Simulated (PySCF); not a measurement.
Computed structure and properties of [Tm(CN)2]+

System: [Tm(CN)2]+ (singlet in the valence; each metal's 4f electrons, 12 of them, lie in its core potential, out of spins and levels); start: template (C2v). Method: PySCF 2.14.0, RKS PBE0, Tm lcecp-1-SVP with ECP58, C def2-SVP, N def2-SVP; non-relativistic Hamiltonian with scalar-relativistic core potentials where named; density fitting; no spin-orbit coupling.

Input of the relaxation:

```python
mol = gto.M(atom='''
Tm     0.00000     0.00000    -0.29168
C      2.19380    -0.00000     0.69012
N      3.26180    -0.00000     1.16802
C     -2.19380     0.00000     0.69012
N     -3.26180     0.00000     1.16802''',
    basis={'Tm': 'lcecp-1-SVP', 'C': 'def2-SVP', 'N': 'def2-SVP'},
    ecp={'Tm': 'lcecp-1-SVP'},
    charge=1, spin=0)
mf = dft.RKS(mol, xc='PBE0')
mf.grids.atom_grid = (50, 194)  # f atoms: unpruned, at least (60, 302)
mf = mf.density_fit()  # fitting sets: Tm AutoAux, C def2-universal-JKFIT, N def2-universal-JKFIT
mf.conv_tol = 1e-08; mf.max_cycle = 55
mf.kernel(dm0)  # dm0: converged density of the start geometry
# quasi-Newton relaxation in Cartesian coordinates to a largest gradient under 0.00045 Eh/bohr, steps kept in the point group
```

Run from Python with OMP_NUM_THREADS=2; the lines above give its settings. Where DIIS fails, smearing, a level shift and second-order steps follow.
It took 32 s on 2 threads of Arm Neoverse V2 (shared host), from the converged density of the start.

Course of the relaxation:

```json
{"step": "0", "energy above end (eV)": "0.4718", "largest force component within the symmetry (eV/Å)": "1.527"}
{"step": "1", "energy above end (eV)": "0.2156", "largest force component within the symmetry (eV/Å)": "0.776"}
{"step": "2", "energy above end (eV)": "0.0770", "largest force component within the symmetry (eV/Å)": "0.635"}
{"step": "3", "energy above end (eV)": "0.0467", "largest force component within the symmetry (eV/Å)": "0.411"}
{"step": "4", "energy above end (eV)": "0.0121", "largest force component within the symmetry (eV/Å)": "0.503"}
{"step": "5", "energy above end (eV)": "0.0044", "largest force component within the symmetry (eV/Å)": "0.235"}
{"step": "6", "energy above end (eV)": "0.0034", "largest force component within the symmetry (eV/Å)": "0.044"}
{"step": "7", "energy above end (eV)": "0.0030", "largest force component within the symmetry (eV/Å)": "0.036"}
{"step": "8", "energy above end (eV)": "0.0020", "largest force component within the symmetry (eV/Å)": "0.046"}
{"step": "9", "energy above end (eV)": "0.0012", "largest force component within the symmetry (eV/Å)": "0.299"}
{"step": "10", "energy above end (eV)": "0.0005", "largest force component within the symmetry (eV/Å)": "0.027"}
{"step": "11", "energy above end (eV)": "0.0002", "largest force component within the symmetry (eV/Å)": "0.023"}
{"step": "12", "energy above end (eV)": "0.0001", "largest force component within the symmetry (eV/Å)": "0.072"}
{"step": "13", "energy above end (eV)": "0.0000", "largest force component within the symmetry (eV/Å)": "0.032"}
{"step": "14", "energy above end (eV)": "0.0000", "largest force component within the symmetry (eV/Å)": "0.006"}
```

Relaxed geometry (C2v):

```xyz
5

Tm    0.0000    0.0000   -0.5557
C     1.8268    0.0000    0.6973
N     2.8313    0.0000    1.2928
C    -1.8268    0.0000    0.6973
N    -2.8313    0.0000    1.2928
```

```json
{"contact": "Tm1–C2 (CN)", "Å": "2.215"}
{"contact": "Tm1–C4 (CN)", "Å": "2.215"}
```

On the finer grid (75, 302):

```
HOMO                                                          : -14.29 eV
LUMO                                                          : -8.87 eV
Dipole about the centre of mass                               : 7.86 D
Set of Mulliken populations of Tm1 outside the core potential : s 2.34, p 6.15, d 0.93, f 0.02
D3(BJ) dispersion energy (not in the energies)                : -0.096 eV
```

```json
{"atom": "Tm1", "Mulliken (e)": "1.56", "Löwdin (e)": "1.28", "spin (e)": "0.00"}
{"atom": "C2", "Mulliken (e)": "-0.31", "Löwdin (e)": "-0.24", "spin (e)": "0.00"}
{"atom": "N3", "Mulliken (e)": "0.03", "Löwdin (e)": "0.11", "spin (e)": "0.00"}
{"atom": "C4", "Mulliken (e)": "-0.31", "Löwdin (e)": "-0.24", "spin (e)": "0.00"}
{"atom": "N5", "Mulliken (e)": "0.03", "Löwdin (e)": "0.11", "spin (e)": "0.00"}
```

The 4f levels lie in the core potential and are missing. Their spin isn't counted.

On the grid (50, 194), as all that follows. Harmonic modes: a minimum within the noise of the softest modes; lowest 46 cm⁻¹ (negative: unstable), highest 2280 cm⁻¹, zero-point energy 0.375 eV.

Taking off one CN (charge -1, singlet; the rest: singlet) in vacuum, both parts rigid, costs 14.00 eV; the small basis without counterpoise inflates it. Most of it is the attraction of opposite charges; other ways to part are cheaper, and one spin state was tried for the rest.

Rigid scan of CN along the line from its metal:

| distance to C2 (Å) | energy (eV) |
| --- | --- |
| 1.92 | 0.975 |
| 2.02 | 0.380 |
| 2.12 | 0.084 |
| 2.22 | 0.000 |
| 2.32 | 0.066 |
| 2.42 | 0.235 |
| 2.62 | 0.755 |
| 2.92 | 1.700 |
| 3.32 | 2.891 |
| 3.82 | 4.018 |

One start shape was tried, so this needn't be the lowest isomer.

An lcecp potential fixes the number of 4f electrons, so in runs with it no electron can move into or out of that shell.
